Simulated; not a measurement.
Ca IV, configuration [Ne] 3s2 3p4 3d1 (not the ground configuration).

Calculated with a radial shooting solver on a logarithmic mesh with Libxc functionals: scalar-relativistic Kohn-Sham, r2SCAN, spin-polarised, spherical densities, finite nucleus; open shells are filled with parallel spins first; meta-GGA in the generalised Kohn-Sham scheme; Fermi nuclear charge, rms radius 3.4776 fm.

Energy parts (hartree):
| part | energy |
|---|---|
| total | -676.98462 |
| kinetic | 681.68898 |
| electron-nucleus | -1585.74798 |
| Hartree | 262.25733 |
| exchange-correlation | -35.18296 |

Orbitals (lengths in bohr, moments of r in powers of bohr; <r^-3> diverges for s and p1/2):
| orbital | occ. | eigenvalue (hartree) | <r^2> | <r^-3> | <r> |
|---|---|---|---|---|---|
| 1s up | 1 | -147.3084 | 0.007947 | - | 0.07685 |
| 1s down | 1 | -147.2756 | 0.007943 | - | 0.07684 |
| 2s up | 1 | -16.87246 | 0.1559 | - | 0.3627 |
| 2s down | 1 | -16.84291 | 0.1554 | - | 0.3624 |
| 2p up | 3 | -13.87721 | 0.1321 | 188.2 | 0.3267 |
| 2p down | 3 | -13.83166 | 0.1317 | 188.0 | 0.3265 |
| 3s up | 1 | -3.09965 | 1.430 | - | 1.117 |
| 3s down | 1 | -2.89698 | 1.464 | - | 1.129 |
| 3p up | 3 | -2.33706 | 1.655 | 21.85 | 1.193 |
| 3p down | 1 | -2.14098 | 1.708 | 21.32 | 1.210 |
| 3d up | 1 | -1.21148 | 2.368 | 1.695 | 1.399 |
| 3d down | 0 | -1.03317 | 2.582 | 1.654 | 1.450 |
| 4s up | 0 | -0.86649 | 9.064 | - | 2.837 |
| 4p up | 0 | -0.68594 | 11.82 | 3.586 | 3.237 |

The highest occupied level is 3d up at -32.966 eV. The electron density at the nucleus is 6188 e/bohr^3 (large components only).

Time and hardware: the run behind this took 0.14 s of wall time on one thread (processor not recorded).
